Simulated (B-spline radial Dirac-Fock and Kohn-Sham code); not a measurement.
# The Si-like isoelectronic sequence (14 electrons), Z = 90 to 110

These are calculated numbers from a radial finite-basis atomic code; the model is multi-electron Dirac-Fock with separately optimised hole states, Breit and Lamb-shift corrections added in first order. Binding energies in eV, tabulated ground configurations ([Ne] 3s2 3p2 throughout). Correlation energy is missing from these numbers.

```csv
ion,1s,2p1/2,2p3/2,3s,outermost level,NIST ionisation energy
Th⁷⁶⁺,116907.5,26661.2,23180.5,11031.6,10174.6 (3p),10790 ± 110
Pa⁷⁷⁺,120018.0,27435.3,23760.3,11346.7,10449.0 (3p),11100 ± 120
U⁷⁸⁺,123178.1,28226.4,24347.7,11667.5,10727.9 (3p),11410 ± 120
Np⁷⁹⁺,126412.7,29035.3,24942.7,11995.4,11011.3 (3p),11730 ± 140
Pu⁸⁰⁺,129696.6,29862.1,25545.3,12329.2,11299.3 (3p),12060 ± 150
Am⁸¹⁺,?,?,?,?,?,?
Cm⁸²⁺,136481.9,31572.5,26773.3,13018.3,11889.2 (3p),12740 ± 170
Bk⁸³⁺,139973.8,32457.1,27398.8,13373.2,12191.4 (3p),13090 ± 190
Cf⁸⁴⁺,143533.4,33362.1,28032.0,13735.4,12498.3 (3p),13450 ± 200
Es⁸⁵⁺,147166.4,34288.2,28672.9,14105.1,12810.3 (3p),13810 ± 220
Fm⁸⁶⁺,150870.4,35236.2,29321.5,14482.2,13127.2 (3p),14180 ± 240
Md⁸⁷⁺,154652.8,36206.8,29977.9,14867.4,13449.2 (3p),14560 ± 250
No⁸⁸⁺,158513.2,37200.8,30642.1,15260.6,13776.4 (3p),15000 ± 300
Lr⁸⁹⁺,162448.4,38218.9,31314.0,15661.9,14108.9 (3p),15300 ± 300
Rf⁹⁰⁺,166471.0,39262.3,31993.7,16071.9,14446.7 (3p),15800 ± 300
Db⁹¹⁺,170578.7,40331.9,32681.3,16490.7,14790.1 (3p),16200 ± 300
Sg⁹²⁺,174774.0,41428.7,33376.7,16918.6,15139.0 (3p),16600 ± 400
Bh⁹³⁺,179059.7,42553.8,34080.0,17355.8,15493.7 (3p),17000 ± 400
Hs⁹⁴⁺,183441.9,43708.6,34791.2,17802.8,15854.2 (3p),17500 ± 400
Mt⁹⁵⁺,187907.5,44893.7,35510.3,18259.0,16220.6 (3p),17900 ± 400
Ds⁹⁶⁺,192475.6,46111.1,36237.3,18725.7,16593.1 (3p),18400 ± 400
```

Question: Fill in the row of Am⁸¹⁺.

Answer: 1s 133052.6, 2p1/2 30707.6, 2p3/2 26155.5, 3s 12670.1, outermost 11591.9 (3p), NIST 12400 ± 160 eV.

NIST's values are for the lowest levels; a dash marks a value that is missing or belongs to another shell. Their kind here: theoretical. Where a p, d or f shell is open in either ion the computed value averages over both j values and all terms, while the table refers to the lowest levels; that difference holds spin-orbit splitting (largest in heavy or highly charged ions), term energies where several electrons share open shells, and correlation, and it can reach 10 % or more.
